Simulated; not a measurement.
C4H8Ge can be A, `C=[CH][GeH2][CH]=C`, or B, `C=[CH][GeH]1[CH2][CH2]1`.

Gas-phase electronic energies from the program, PBE0-D4/def2-TZVP geometries. CCSD(T)/CBS is the MP2 limit (def2-TZVPP, def2-QZVPP) plus CCSD(T) − MP2 in def2-TZVPP, frozen cores. DFT in def2-TZVPP. For Ge outer-core shells are correlated without core-valence functions, which leaves a few kJ/mol of doubt a bond. Scalar relativity is left out up to krypton. One conformer a species, not always the lowest.

Q: Which isomer does CCSD(T)/CBS put lower? Give the gap. (Estimate.)

A: Computed: A, by 33.4 kJ/mol.

Q: Give E(B) − E(A) in kJ/mol with HF/def2-TZVPP, r2SCAN-D4, B2PLYP, PBE0-D4, CCSD/def2-TZVPP, MP2/def2-TZVPP, PBE-D4. (Estimate.)

A: The calculation gave: HF/def2-TZVPP 72.6, r2SCAN-D4 27.3, B2PLYP 40.2, PBE0-D4 23.8, CCSD/def2-TZVPP 42.3, MP2/def2-TZVPP 26.0, PBE-D4 23.2. None reverses the order clearly.

Largest T1 diagnostic: 0.012.

In def2-TZVPP, CCSD(T) changes the Hartree–Fock value by −33.4 kJ/mol (the triples alone add −3.0 kJ/mol) and MP2 changes it by −46.6 kJ/mol.

Wall-clock times of runs on species here: CCSD(T)/def2-TZVPP single point (2 runs), 6 s to 4.4 min each. They ran on 2 to 4 threads of AMD EPYC 7R13 or Intel Xeon Platinum 8375C, plus one NVIDIA H100 GPU for one of the runs. Shared hosts and GPUs; development build.
